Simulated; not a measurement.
Values are calculated unless marked as measured or tabulated.
The fermium ion Fm7+ is in [Rn] 5f7. Code: a radial shooting solver on a logarithmic mesh with Libxc functionals. Model: scalar-relativistic Kohn-Sham, PBEsol, spin-polarised, spherical densities, finite nucleus; Fermi nuclear charge, rms radius of each element as measured or else 0.836 A^(1/3) + 0.57 fm. Open shells are filled with parallel spins first. One electron is removed from 6s, 6p, 5d, 5f in turn, with full relaxation. Which removal costs least, and what does each cost?

Answer. 5f 121.29 eV; 6p 121.82 eV; 6s 164.44 eV; 5d 254.90 eV. The 5f electron leaves first.

Time and hardware: 5 timed runs behind this took 0.36 to 0.39 s of wall time each (median 0.38 s), on one thread (processor not recorded).
